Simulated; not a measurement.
The numbers below are computed, except where a source is named.
Species: Rn4+. Configuration: [Xe] 4f14 5d10 6s1 6p2 7p1 (not the ground configuration).

Level of theory: Dirac Kohn-Sham, PBEsol, spin-unpolarised, spherical densities, finite nucleus; open shells are shared between the two j in proportion to 2j + 1; Fermi nuclear charge, rms radius 5.6915 fm (a radial shooting solver on a logarithmic mesh with Libxc functionals).

Energy parts (eV):
total: -642203.55
kinetic: 760655.40
electron-nucleus: -1632023.49
Hartree: 240493.90
exchange-correlation: -11329.36

Orbitals (lengths in bohr, moments of r in powers of bohr; <r^-3> diverges for s and p1/2; r(90%) holds 90 % of the orbital's charge):
[
 {"orbital": "1s1/2", "occ.": "2", "eigenvalue (eV)": "-98374.70", "r(90%)": "0.0277", "<r^-3>": "-"},
 {"orbital": "2s1/2", "occ.": "2", "eigenvalue (eV)": "-17940.39", "r(90%)": "0.0985", "<r^-3>": "-"},
 {"orbital": "2p1/2", "occ.": "2", "eigenvalue (eV)": "-17274.33", "r(90%)": "0.0857", "<r^-3>": "-"},
 {"orbital": "2p3/2", "occ.": "4", "eigenvalue (eV)": "-14525.29", "r(90%)": "0.0982", "<r^-3>": "27690"},
 {"orbital": "3s1/2", "occ.": "2", "eigenvalue (eV)": "-4437.783", "r(90%)": "0.240", "<r^-3>": "-"},
 {"orbital": "3p1/2", "occ.": "2", "eigenvalue (eV)": "-4133.091", "r(90%)": "0.231", "<r^-3>": "-"},
 {"orbital": "3p3/2", "occ.": "4", "eigenvalue (eV)": "-3511.401", "r(90%)": "0.255", "<r^-3>": "6671"},
 {"orbital": "3d3/2", "occ.": "4", "eigenvalue (eV)": "-3012.538", "r(90%)": "0.229", "<r^-3>": "1178"},
 {"orbital": "3d5/2", "occ.": "6", "eigenvalue (eV)": "-2882.317", "r(90%)": "0.236", "<r^-3>": "940.3"},
 {"orbital": "4s1/2", "occ.": "2", "eigenvalue (eV)": "-1096.323", "r(90%)": "0.511", "<r^-3>": "-"},
 {"orbital": "4p1/2", "occ.": "2", "eigenvalue (eV)": "-961.6209", "r(90%)": "0.517", "<r^-3>": "-"},
 {"orbital": "4p3/2", "occ.": "4", "eigenvalue (eV)": "-805.2313", "r(90%)": "0.567", "<r^-3>": "1689"},
 {"orbital": "4d3/2", "occ.": "4", "eigenvalue (eV)": "-586.1788", "r(90%)": "0.583", "<r^-3>": "274.7"},
 {"orbital": "4d5/2", "occ.": "6", "eigenvalue (eV)": "-557.0304", "r(90%)": "0.599", "<r^-3>": "213.8"},
 {"orbital": "4f5/2", "occ.": "6", "eigenvalue (eV)": "-270.9895", "r(90%)": "0.635", "<r^-3>": "49.70"},
 {"orbital": "4f7/2", "occ.": "8", "eigenvalue (eV)": "-263.9417", "r(90%)": "0.643", "<r^-3>": "46.87"},
 {"orbital": "5s1/2", "occ.": "2", "eigenvalue (eV)": "-251.3877", "r(90%)": "1.09", "<r^-3>": "-"},
 {"orbital": "5p1/2", "occ.": "2", "eigenvalue (eV)": "-202.3961", "r(90%)": "1.16", "<r^-3>": "-"},
 {"orbital": "5p3/2", "occ.": "4", "eigenvalue (eV)": "-169.4652", "r(90%)": "1.28", "<r^-3>": "352.8"},
 {"orbital": "5d3/2", "occ.": "4", "eigenvalue (eV)": "-98.7110", "r(90%)": "1.53", "<r^-3>": "43.77"},
 {"orbital": "5d5/2", "occ.": "6", "eigenvalue (eV)": "-94.1552", "r(90%)": "1.58", "<r^-3>": "33.56"},
 {"orbital": "6s1/2", "occ.": "1", "eigenvalue (eV)": "-67.0882", "r(90%)": "2.42", "<r^-3>": "-"},
 {"orbital": "6p1/2", "occ.": "0.666667", "eigenvalue (eV)": "-53.4085", "r(90%)": "2.70", "<r^-3>": "-"},
 {"orbital": "6p3/2", "occ.": "1.33333", "eigenvalue (eV)": "-47.6193", "r(90%)": "2.95", "<r^-3>": "62.74"},
 {"orbital": "6d3/2", "occ.": "0", "eigenvalue (eV)": "-30.3203", "r(90%)": "3.90", "<r^-3>": "6.483"},
 {"orbital": "6d5/2", "occ.": "0", "eigenvalue (eV)": "-29.6399", "r(90%)": "3.98", "<r^-3>": "5.081"},
 {"orbital": "7s1/2", "occ.": "0", "eigenvalue (eV)": "-28.1932", "r(90%)": "4.82", "<r^-3>": "-"},
 {"orbital": "7p1/2", "occ.": "0.333333", "eigenvalue (eV)": "-23.8528", "r(90%)": "5.34", "<r^-3>": "-"},
 {"orbital": "7p3/2", "occ.": "0.666667", "eigenvalue (eV)": "-22.2417", "r(90%)": "5.67", "<r^-3>": "18.18"}
]

The highest occupied level is 7p3/2 at -22.242 eV. The configuration is held as typed, so some empty levels lie below it. Summed over all electrons, <r^2> = 55.88 bohr^2, which gives a Langevin (diamagnetic) susceptibility term of -44.3 x 10^-6 cm^3/mol. The density falls to 0.001 e/bohr^3 at r = 4.76 bohr.

The run behind this needed 0.27 s of wall time on one thread (processor not recorded).
